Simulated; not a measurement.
Reaction (formal exchange of groups at a C–B bond): `CBC[SiH2]S` + `[CH3][Al]([OH])[OH]` → `C[CH2][Al]([OH])[OH]` + `BC[SiH2]S`

Program: an electronic-structure code. Geometries: PBE0-D4/def2-TZVP. ΔE: electronic, gas phase. CBS: MP2 limit from def2 TZ/QZ plus the TZ coupled-cluster correction, frozen cores. Functionals use def2-TZVPP. B3LYP here is the variant with VWN-RPA as its local correlation; programs differ in this. HSE06 is defined as in plane-wave codes. One conformer a species, not always the lowest.

```csv
level,ΔE (kcal/mol),difference from CCSD(T)/CBS
LDA (SPW92),18.8,1.9
PBE-D4,17.7,0.8
BLYP-D4,17.3,0.4
r2SCAN-D4,18.4,1.5
B97M-V,19.3,2.4
PBE0-D4,17.7,0.8
r2SCANh-D4,18.3,1.4
r2SCAN0-D4,18.1,1.2
HSE06-D4,17.6,0.7
BHLYP-D4,17.1,0.2
CAM-B3LYP-D4,17.3,0.4
ωB97X-V,16.8,-0.1
ωB97M-V,17.6,0.7
B2PLYP,16.6,-0.3
PBE-QIDH,17.2,0.3
PBE,17.1,0.2
revPBE,16.4,-0.5
BLYP,16.1,-0.8
r2SCAN,18.2,1.3
B3LYP,16.3,-0.6
r2SCAN0,17.9,1.0
HSE06,17.1,0.2
BHLYP,16.3,-0.6
CAM-B3LYP,16.7,-0.2
LC-ωPBE,17.2,0.3
RPA@PBE/def2-TZVPP,15.0,-1.9
HF/def2-SVP,14.9,-2.0
MP2/def2-SVP,16.6,-0.3
CCSD/def2-SVP,15.8,-1.1
CCSD(T)/def2-SVP,15.9,-1.0
HF/def2-TZVPP,14.8,-2.1
MP2/def2-TZVPP,17.2,0.3
SCS-MP2/def2-TZVPP,16.0,-0.9
CCSD/def2-TZVPP,16.4,-0.5
CCSD(T)/def2-TZVPP,16.7,-0.2
HF/def2-QZVPP,14.7,-2.2
MP2/def2-QZVPP,17.3,0.4
SCS-MP2/def2-QZVPP,16.2,-0.7
MP2/CBS(def2),17.5,0.6
CCSD/CBS(def2),16.7,-0.2
CCSD(T)/CBS,16.9,0
```

Largest T1 diagnostic among the species: 0.012.

The D4 term adds +1.0 kcal/mol with B3LYP and +0.6 kcal/mol with PBE0; it sums over pairs of atoms, weighted by their polarisabilities, and B3LYP, whose exchange is more repulsive, gets the larger term. In def2-TZVPP, CCSD(T) changes the Hartree–Fock value by +1.8 kcal/mol (the triples alone add +0.2 kcal/mol) and MP2 changes it by +2.4 kcal/mol. At CCSD(T), def2-SVP lies −1.0 kcal/mol from the extrapolated value and def2-TZVPP −0.2 kcal/mol.

CCSD(T)/CBS has its own doubt, a few kJ/mol and more with outer-core shells, so smaller differences from it don't rank the levels.

Wall-clock times of runs on species here (9 to 14 atoms): BLYP-D4/def2-TZVPP single point (4 runs), 1.1 to 3.5 s each; PBE0-D4/def2-TZVPP single point (4 runs), 1.5 to 5.5 s each; r2SCAN-D4/def2-TZVPP single point (4 runs), 2.8 to 8 s each; r2SCANh-D4/def2-TZVPP single point (4 runs), 2.9 to 8.5 s each; MP2/def2-QZVPP single point (4 runs), 9 to 43 s each; CCSD(T)/def2-TZVPP single point (4 runs), 37 s to 17 min each. They ran on 2 to 4 threads of Arm Neoverse V1 or Arm Neoverse V2. The hosts were shared, and the program was a development build.
